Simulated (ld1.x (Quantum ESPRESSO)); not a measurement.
# PBE ultrasoft dataset for plutonium, fully relativistic all-electron reference.

The input file (ld1.x (Quantum ESPRESSO) 7.5):

```
&input
   title='Pu', zed=94., rel=2, dft='PBE', iswitch=3,
   config='[Rn] 5f5 6d0 7s0 7p0', rel_dist='average',
   nld=7, rlderiv=3.80, eminld=-8.0, emaxld=5.0, deld=0.04
 /
 &inputp
   pseudotype=3, tm=.true., lloc=-2, rcloc=1.65,
   nlcc=.true., new_core_ps=.true., rcore=1.20,
   which_augfun='PSQ', rmatch_augfun=1.75,
   file_pseudopw='Pu.UPF', file_wfcaegen='ae.wfc', file_wfcncgen='nc.wfc', file_beta='beta', file_chi='chi', file_wfcusgen='us.wfc'
 /
8
6S  1  0   2.00   0.00  1.75  2.25  0.0
7S  2  0   0.00   0.00  1.75  2.25  0.0
6P  2  1   6.00   0.00  2.65  3.35  0.0
7P  3  1   0.00   0.00  2.65  3.35  0.0
6D  3  2   0.00   0.00  3.10  3.50  0.0
6D  3  2   0.00  -0.20  3.10  3.50  0.0
5F  4  3   5.00   0.00  1.55  1.75  0.0
5F  4  3   0.00  -0.60  1.55  1.75  0.0
 &test
   configts(1)='5f5 6s2 6p6 6d0 7s0 7p0'
 /
```

Command:

```bash
ld1.x < Pu.in > Pu.out
```

The program printed (shortened: banner, matrices, multipoles, cross overlaps and the repeated all-electron block are left out):

```
Program LD1 v.7.5
     --------------------------- All-electron run ----------------------------

     Pu
     dirac relativistic calculation

     atomic number is 94.00
     dft =PBE   lsd =0 sic =0 latt =0  beta=0.20 tr2=1.0E-14
     Exchange-correlation= PBE
                           (   1   4   3   4   0   0   0)
     mesh =1293 r(mesh) = 100.15362 a.u. xmin = -7.00 dx = 0.01250
     1 Ry =  13.60569312 eV, c = 137.03599908

     n l j   nl                  e(Ry)          e(Ha)          e(eV)
     Spin orbit split results
     1 0 0.5 1S 1( 2.00)     -8976.4222     -4488.2111   -122130.4457
     2 0 0.5 2S 1( 2.00)     -1691.6289      -845.8144    -23015.7834
     2 1 0.5 2P 1( 2.00)     -1631.7798      -815.8899    -22201.4958
     2 1 1.5 2P 1( 4.00)     -1318.3053      -659.1526    -17936.4568
     3 0 0.5 3S 1( 2.00)      -431.3701      -215.6851     -5869.0897
     3 1 0.5 3P 1( 2.00)      -404.2820      -202.1410     -5500.5362
     3 1 1.5 3P 1( 4.00)      -331.6347      -165.8173     -4512.1197
     4 0 0.5 4S 1( 2.00)      -112.7048       -56.3524     -1533.4275
     4 1 0.5 4P 1( 2.00)      -100.4436       -50.2218     -1366.6050
     4 1 1.5 4P 1( 4.00)       -81.2969       -40.6485     -1106.1012
     3 2 1.5 3D 1( 4.00)      -289.3402      -144.6701     -3936.6735
     3 2 2.5 3D 1( 6.00)      -274.7928      -137.3964     -3738.7464
     5 0 0.5 5S 1( 2.00)       -26.7097       -13.3548      -363.4033
     5 1 0.5 5P 1( 2.00)       -21.8789       -10.9394      -297.6771
     5 1 1.5 5P 1( 4.00)       -17.2266        -8.6133      -234.3803
     4 2 1.5 4D 1( 4.00)       -61.9558       -30.9779      -842.9520
     4 2 2.5 4D 1( 6.00)       -58.4619       -29.2310      -795.4151
     6 0 0.5 6S 1( 2.00)        -5.5127        -2.7564       -75.0048
     5 2 1.5 5D 1( 4.00)       -10.1824        -5.0912      -138.5385
     5 2 2.5 5D 1( 6.00)        -9.4891        -4.7446      -129.1061
     4 3 2.5 4F 1( 6.00)       -33.0191       -16.5096      -449.2483
     4 3 3.5 4F 1( 8.00)       -32.0916       -16.0458      -436.6281
     6 1 0.5 6P 1( 2.00)        -4.0912        -2.0456       -55.6634
     6 1 1.5 6P 1( 4.00)        -3.3100        -1.6550       -45.0344
     5 3 2.5 5F 1( 2.14)        -2.1136        -1.0568       -28.7577
     5 3 3.5 5F 1( 2.86)        -2.0301        -1.0150       -27.6207
     6 2 1.5 6D 1( 0.00)        -1.7092        -0.8546       -23.2542
     6 2 2.5 6D 1( 0.00)        -1.6425        -0.8212       -22.3470
     7 0 0.5 7S 1( 0.00)        -1.6574        -0.8287       -22.5496
     7 1 0.5 7P 1( 0.00)        -1.3074        -0.6537       -17.7886
     7 1 1.5 7P 1( 0.00)        -1.1628        -0.5814       -15.8207
     Averaged results
     1 0     1S 1( 2.00)     -8976.4222     -4488.2111   -122130.4457
     2 0     2S 1( 2.00)     -1691.6289      -845.8144    -23015.7834
     2 1     2P 1( 6.00)     -1422.7968      -711.3984    -19358.1365
     3 0     3S 1( 2.00)      -431.3701      -215.6851     -5869.0897
     3 1     3P 1( 6.00)      -355.8504      -177.9252     -4841.5919
     4 0     4S 1( 2.00)      -112.7048       -56.3524     -1533.4275
     4 1     4P 1( 6.00)       -87.6792       -43.8396     -1192.9358
     3 2     3D 1(10.00)      -280.6117      -140.3059     -3817.9172
     5 0     5S 1( 2.00)       -26.7097       -13.3548      -363.4033
     5 1     5P 1( 6.00)       -18.7774        -9.3887      -255.4793
     4 2     4D 1(10.00)       -59.8595       -29.9297      -814.4298
     6 0     6S 1( 2.00)        -5.5127        -2.7564       -75.0048
     5 2     5D 1(10.00)        -9.7664        -4.8832      -132.8791
     4 3     4F 1(14.00)       -32.4891       -16.2446      -442.0368
     6 1     6P 1( 6.00)        -3.5704        -1.7852       -48.5774
     5 3     5F 1( 5.00)        -2.0659        -1.0329       -28.1080
     6 2     6D 1( 0.00)        -1.6691        -0.8346       -22.7099
     7 0     7S 1( 0.00)        -1.6574        -0.8287       -22.5496
     7 1     7P 1( 0.00)        -1.2110        -0.6055       -16.4766

     final scf error:  7.0E-15 reached in  32 iterations

     Etot =  -59381.150930 Ry,  -29690.575465 Ha, -807921.716838 eV

     Ekin =   73798.723373 Ry,   36899.361687 Ha, 1004082.783086 eV
     Encl = -154084.980514 Ry,  -77042.490257 Ha,-2096432.959741 eV
     Eh   =   21900.443722 Ry,   10950.221861 Ha,  297970.716533 eV
     Exc  =    -995.337510 Ry,    -497.668755 Ha,  -13542.256715 eV

     normalization and overlap integrals

     s(1S/1S) =  1.000000  <r> =   0.0132  <r2> =    0.0002  r(max) =   0.0078
     s(2S/2S) =  1.000000  <r> =   0.0546  <r2> =    0.0036  r(max) =   0.0465
     s(2P/2P) =  1.000000  <r> =   0.0441  <r2> =    0.0025  r(max) =   0.0340
     s(2P/2P) =  1.000000  <r> =   0.0546  <r2> =    0.0036  r(max) =   0.0426
     s(3S/3S) =  1.000000  <r> =   0.1424  <r2> =    0.0234  r(max) =   0.1329
     s(3P/3P) =  1.000000  <r> =   0.1336  <r2> =    0.0210  r(max) =   0.1233
     s(3P/3P) =  1.000000  <r> =   0.1525  <r2> =    0.0271  r(max) =   0.1415
     s(4S/4S) =  1.000000  <r> =   0.3089  <r2> =    0.1079  r(max) =   0.2957
     s(4P/4P) =  1.000000  <r> =   0.3069  <r2> =    0.1074  r(max) =   0.2921
     s(4P/4P) =  1.000000  <r> =   0.3440  <r2> =    0.1344  r(max) =   0.3268
     s(3D/3D) =  1.000000  <r> =   0.1313  <r2> =    0.0202  r(max) =   0.1088
     s(3D/3D) =  1.000000  <r> =   0.1369  <r2> =    0.0219  r(max) =   0.1130
     s(5S/5S) =  1.000000  <r> =   0.6396  <r2> =    0.4574  r(max) =   0.6106
     s(5P/5P) =  1.000000  <r> =   0.6638  <r2> =    0.4949  r(max) =   0.6261
     s(5P/5P) =  1.000000  <r> =   0.7430  <r2> =    0.6196  r(max) =   0.7006
     s(4D/4D) =  1.000000  <r> =   0.3398  <r2> =    0.1330  r(max) =   0.3148
     s(4D/4D) =  1.000000  <r> =   0.3508  <r2> =    0.1415  r(max) =   0.3228
     s(6S/6S) =  1.000000  <r> =   1.4016  <r2> =    2.1916  r(max) =   1.2927
     s(5D/5D) =  1.000000  <r> =   0.8265  <r2> =    0.7757  r(max) =   0.7458
     s(5D/5D) =  1.000000  <r> =   0.8543  <r2> =    0.8288  r(max) =   0.7743
     s(4F/4F) =  1.000000  <r> =   0.3379  <r2> =    0.1335  r(max) =   0.2744
     s(4F/4F) =  1.000000  <r> =   0.3433  <r2> =    0.1376  r(max) =   0.2778
     s(6P/6P) =  1.000000  <r> =   1.5554  <r2> =    2.7114  r(max) =   1.4109
     s(6P/6P) =  1.000000  <r> =   1.7762  <r2> =    3.5337  r(max) =   1.5987
     s(5F/5F) =  1.000000  <r> =   1.2796  <r2> =    1.9817  r(max) =   0.9697
     s(5F/5F) =  1.000000  <r> =   1.3126  <r2> =    2.0889  r(max) =   0.9942
     s(6D/6D) =  1.000000  <r> =   2.4249  <r2> =    6.6615  r(max) =   2.0786
     s(6D/6D) =  1.000000  <r> =   2.5130  <r2> =    7.1463  r(max) =   2.1581
     s(7S/7S) =  1.000000  <r> =   3.1825  <r2> =   11.2198  r(max) =   2.9497
     s(7P/7P) =  1.000000  <r> =   3.6391  <r2> =   14.6901  r(max) =   3.3845
     s(7P/7P) =  1.000000  <r> =   4.0157  <r2> =   17.8909  r(max) =   3.7875

     ------------------------ End of All-electron run ------------------------

     --------------------- Generating US pseudopotential ---------------------

      Generating local potential from pseudized AE potential:
      Matching radius rcloc =   1.6500
      Enforcing V''(0)=0 (lloc=-2)

      Local pseudo, rcloc= 1.660 Estimated cut-off energy=    11.48 Ry

      Computing core charge for nlcc:

       r > 1.21 : true rho core
      Core charge pseudized with two Bessel functions
      Integrated core pseudo-charge :  22.53

     Fully relativistic calculation: |psi|^2

     Wfc 6S LC norm =  0.99967627 SC norm =  0.00032373 missing  0.00000000

     Wfc 7S LC norm =  0.99993105 SC norm =  0.00006769 missing  0.00000126

     Wfc 6P LC norm =  0.99973887 SC norm =  0.00026113 missing  0.00000000

     Wfc 6P LC norm =  0.99979952 SC norm =  0.00020045 missing  0.00000003

     Wfc 7P LC norm =  0.99994572 SC norm =  0.00005386 missing  0.00000041

     Wfc 7P LC norm =  0.99995323 SC norm =  0.00004358 missing  0.00000320

     Wfc 6D LC norm =  0.99989582 SC norm =  0.00010411 missing  0.00000007

     Wfc 6D LC norm =  0.99990299 SC norm =  0.00009611 missing  0.00000091

     Wfc 5F LC norm =  0.99963201 SC norm =  0.00036799 missing  0.00000000

     Wfc 5F LC norm =  0.99964818 SC norm =  0.00035177 missing  0.00000004
      Wfc-us  6S rcutus= 2.241  Estimated cut-off energy=    11.17 Ry
      Wfc-us  7S rcutus= 2.241  Estimated cut-off energy=    22.55 Ry
      Wfc-us  6P rcutus= 3.342  Estimated cut-off energy=     8.25 Ry
      Wfc-us  6P rcutus= 3.342  Estimated cut-off energy=     8.04 Ry
      Wfc-us  7P rcutus= 3.342  Estimated cut-off energy=     6.66 Ry
      Wfc-us  7P rcutus= 3.342  Estimated cut-off energy=     6.33 Ry
      Wfc-us  6D rcutus= 3.514  Estimated cut-off energy=     9.76 Ry
      Wfc-us  6D rcutus= 3.514  Estimated cut-off energy=     9.71 Ry
      Wfc-us  6D rcutus= 3.514  Estimated cut-off energy=     8.20 Ry
      Wfc-us  6D rcutus= 3.514  Estimated cut-off energy=    17.68 Ry
      Wfc-us  5F rcutus= 1.745  Estimated cut-off energy=    52.31 Ry
      Wfc-us  5F rcutus= 1.745  Estimated cut-off energy=    52.20 Ry
      Wfc-us  5F rcutus= 1.745  Estimated cut-off energy=    77.10 Ry
      Wfc-us  5F rcutus= 1.745  Estimated cut-off energy=    73.70 Ry

     Q pseudized with Bessel functions
     Expected ecutrho=     188.6982 due to l1=  2   l2=  3

     ------------------- End of pseudopotential generation -------------------

     Computing logarithmic derivative in   3.81132

       Warning: n=3, l=1 expected 1 nodes, found 0
       Setting wfc to zero for this iteration
       (This warning will only be printed once per wavefunction)

     Computing logarithmic derivative in   3.81132
     Computing the partial wave expansion
     R is outside the sphere for l=    0 j= 0.50
     R is outside the sphere for l=    0 j= 0.50
     R is outside the sphere for l=    1 j= 0.50
     R is outside the sphere for l=    1 j= 0.50
     R is outside the sphere for l=    1 j= 1.50
     R is outside the sphere for l=    1 j= 1.50
     R is outside the sphere for l=    2 j= 1.50
     R is outside the sphere for l=    2 j= 1.50
     R is outside the sphere for l=    2 j= 2.50
     R is outside the sphere for l=    2 j= 2.50
     R is outside the sphere for l=    3 j= 2.50
     R is outside the sphere for l=    3 j= 2.50
     R is outside the sphere for l=    3 j= 3.50
     R is outside the sphere for l=    3 j= 3.50

     ---------------------- Testing the pseudopotential ----------------------

     Pu
     dirac relativistic calculation

     atomic number is 94.00   valence charge is 16.00
     dft =PBE   lsd =0 sic =0 latt =0  beta=0.20 tr2=1.0E-14
     mesh =1293 r(mesh) = 100.15362 xmin = -7.00 dx = 0.01250

     n l  j  nl             e AE (Ry)       e PS (Ry)    De AE-PS (Ry)
     4 3 2.5 5F   1( 2.14)       -2.11365       -2.11364       -0.00000
     4 3 3.5 5F   1( 2.86)       -2.03008       -2.03009        0.00001
     1 0 0.5 6S   1( 2.00)       -5.51275       -5.51275       -0.00000
     2 1 0.5 6P   1( 2.00)       -4.09119       -4.09119       -0.00000
     2 1 1.5 6P   1( 4.00)       -3.30997       -3.30997       -0.00000
     3 2 1.5 6D   1( 0.00)       -1.70915       -1.70915        0.00000
     3 2 2.5 6D   1( 0.00)       -1.64247       -1.64247        0.00000
     2 0 0.5 7S   1( 0.00)       -1.65737       -1.65737       -0.00000
     3 1 0.5 7P   1( 0.00)       -1.30744       -0.64235       -0.66508  !
     3 1 1.5 7P   1( 0.00)       -1.16280       -1.16280        0.00000

     eps = 1.4E-17  iter =  4

     Etot =  -59381.150930 Ry,  -29690.575465 Ha, -807921.716838 eV
     Etotps =  -199.888586 Ry,     -99.944293 Ha,   -2719.622754 eV

     Ekin =      38.239125 Ry,      19.119563 Ha,     520.269802 eV
     Encl =    -278.527443 Ry,    -139.263721 Ha,   -3789.558912 eV
     Ehrt =      99.944194 Ry,      49.972097 Ha,    1359.810038 eV
     Ecxc =     -80.305912 Ry,     -40.152956 Ha,   -1092.617593 eV
     (Ecc =     -60.059010 Ry,     -30.029505 Ha,    -817.144455 eV)
     Epseu=      20.761449 Ry,      10.380725 Ha,     282.473910 eV

     ---------------------- End of pseudopotential test ----------------------
```

The ghost test of this file was not conclusive. Its overlap operator is not positive definite in a basis up to 400 Ry (lowest eigenvalue d5/2 -0.36), so the file is unfit for use: the generalised eigenproblem breaks down once the basis is large enough, and its test numbers describe a broken file.

Generation and configuration tests took about 4.1 s on one core of a shared server CPU.

Transferability test of the new file with ld1.x, input:

```
&input
   title='Pu', zed=94., rel=2, dft='PBE', iswitch=2,
   config='[Rn] 5f5 6d0 7s0 7p0', rel_dist='average'
 /
 &test
   file_pseudo='Pu.UPF', nconf=8,
   configts(1)='5f5 6s2 6p6 6d0 7s0 7p0',
   configts(2)='5f6 6s2 6p6 6d0 7s2 7p0',
   configts(3)='5f6 6s2 6p6 6d0 7s1 7p0',
   configts(4)='5f6 6s2 6p6 6d0 7s0 7p0',
   configts(5)='5f5 6s2 6p6 6d1 7s2 7p0',
   configts(6)='5f6 6s1 6p6 6d0 7s2 7p0',
   configts(7)='5f6 6s2 6p6 6d1 7s1 7p0',
   configts(8)='5f6 6s2 6p6 6d0 7s0 7p2'
 /
```

```bash
ld1.x < Pu.test.in > Pu.test.out
```

Pseudopotential blocks of its output, shortened (energy terms left out; the distinct warnings before each block abridged to one line each):

```
     Warning: n=3, l=1 expected 1 nodes, found 0
     ---------------------- Testing the pseudopotential ----------------------

     n l  j  nl             e AE (Ry)       e PS (Ry)    De AE-PS (Ry)
     4 3 2.5 5F   1( 2.14)       -2.11365       -2.11364       -0.00000
     4 3 3.5 5F   1( 2.86)       -2.03008       -2.03009        0.00001
     1 0 0.5 6S   1( 2.00)       -5.51275       -5.51275       -0.00000
     2 1 0.5 6P   1( 2.00)       -4.09119       -4.09119       -0.00000
     2 1 1.5 6P   1( 4.00)       -3.30997       -3.30997       -0.00000
     3 2 1.5 6D   1( 0.00)       -1.70915       -1.70915        0.00000
     3 2 2.5 6D   1( 0.00)       -1.64247       -1.64247        0.00000
     2 0 0.5 7S   1( 0.00)       -1.65737       -1.65737       -0.00000
     3 1 0.5 7P   1( 0.00)       -1.30744       -0.64235       -0.66508  !
     3 1 1.5 7P   1( 0.00)       -1.16280       -1.16280        0.00000

     eps = 1.4E-17  iter =  4

     Etot =  -59381.150930 Ry,  -29690.575465 Ha, -807921.716839 eV
     Etotps =  -199.888586 Ry,     -99.944293 Ha,   -2719.622754 eV

     ---------------------- End of pseudopotential test ----------------------

          Warning: n=2, l=1 expected 0 nodes, found 1
     Warning: n=3, l=2 expected 0 nodes, found 1
     ---------------------- Testing the pseudopotential ----------------------

     n l  j  nl             e AE (Ry)       e PS (Ry)    De AE-PS (Ry)
     4 3 2.5 5F   1( 2.57)       -0.18178       -0.16584       -0.01594  !
     4 3 3.5 5F   1( 3.43)       -0.10752       -0.09378       -0.01375  !
     1 0 0.5 6S   1( 2.00)       -3.58537       -3.58551        0.00015
     2 1 0.5 6P   1( 2.00)       -2.19859       -2.20459        0.00600  !
     2 1 1.5 6P   1( 4.00)       -1.47316       -1.48036        0.00721  !
     3 2 1.5 6D   1( 0.00)       -0.11730       -0.11812        0.00082
     3 2 2.5 6D   1( 0.00)       -0.08761       -0.08761        0.00000
     2 0 0.5 7S   1( 2.00)       -0.28451       -0.28742        0.00291
     3 1 0.5 7P   1( 0.00)       -0.10021       -0.10021        0.00000
     3 1 1.5 7P   1( 0.00)       -0.06285       -0.06342        0.00056

     eps = 2.9E-15  iter = 15

     Etot =  -59384.054655 Ry,  -29692.027328 Ha, -807961.224039 eV
     Etotps =  -202.787963 Ry,    -101.393982 Ha,   -2759.070796 eV
     dEtot_ae =      -2.903726 Ry
     dEtot_ps =      -2.899378 Ry,   Delta E=      -0.004348 Ry

     ---------------------- End of pseudopotential test ----------------------

          ---------------------- Testing the pseudopotential ----------------------

     n l  j  nl             e AE (Ry)       e PS (Ry)    De AE-PS (Ry)
     4 3 2.5 5F   1( 2.57)       -0.63090       -0.60786       -0.02304  !
     4 3 3.5 5F   1( 3.43)       -0.55593       -0.53610       -0.01983  !
     1 0 0.5 6S   1( 2.00)       -4.03911       -4.04118        0.00206
     2 1 0.5 6P   1( 2.00)       -2.65331       -2.66293        0.00962  !
     2 1 1.5 6P   1( 4.00)       -1.92724       -1.93795        0.01072  !
     3 2 1.5 6D   1( 0.00)       -0.52558       -0.52734        0.00176
     3 2 2.5 6D   1( 0.00)       -0.48588       -0.48588        0.00000
     2 0 0.5 7S   1( 1.00)       -0.65687       -0.66333        0.00646  !
     3 1 0.5 7P   1( 0.00)       -0.42386       -0.42386        0.00000
     3 1 1.5 7P   1( 0.00)       -0.35741       -0.35981        0.00240

     eps = 9.1E-16  iter = 12

     Etot =  -59383.588036 Ry,  -29691.794018 Ha, -807954.875355 eV
     Etotps =  -202.316907 Ry,    -101.158453 Ha,   -2752.661744 eV
     dEtot_ae =      -2.437106 Ry
     dEtot_ps =      -2.428321 Ry,   Delta E=      -0.008785 Ry

     ---------------------- End of pseudopotential test ----------------------

          ---------------------- Testing the pseudopotential ----------------------

     n l  j  nl             e AE (Ry)       e PS (Ry)    De AE-PS (Ry)
     4 3 2.5 5F   1( 2.57)       -1.15078       -1.11773       -0.03304  !
     4 3 3.5 5F   1( 3.43)       -1.07485       -1.04671       -0.02814  !
     1 0 0.5 6S   1( 2.00)       -4.56530       -4.57301        0.00771  !
     2 1 0.5 6P   1( 2.00)       -3.17869       -3.19648        0.01779  !
     2 1 1.5 6P   1( 4.00)       -2.44835       -2.46679        0.01843  !
     3 2 1.5 6D   1( 0.00)       -0.99509       -0.99964        0.00454
     3 2 2.5 6D   1( 0.00)       -0.94652       -0.94652        0.00000
     2 0 0.5 7S   1( 0.00)       -1.07244       -1.08706        0.01462  !
     3 1 0.5 7P   1( 0.00)       -0.79008       -0.79008        0.00000
     3 1 1.5 7P   1( 0.00)       -0.69058       -0.69824        0.00766  !

     eps = 5.7E-15  iter = 13

     Etot =  -59382.725867 Ry,  -29691.362934 Ha, -807943.144960 eV
     Etotps =  -201.444921 Ry,    -100.722461 Ha,   -2740.797781 eV
     dEtot_ae =      -1.574938 Ry
     dEtot_ps =      -1.556336 Ry,   Delta E=      -0.018602 Ry

     ---------------------- End of pseudopotential test ----------------------
```

The test run then stopped with an error in chargeps: “negative rho”.
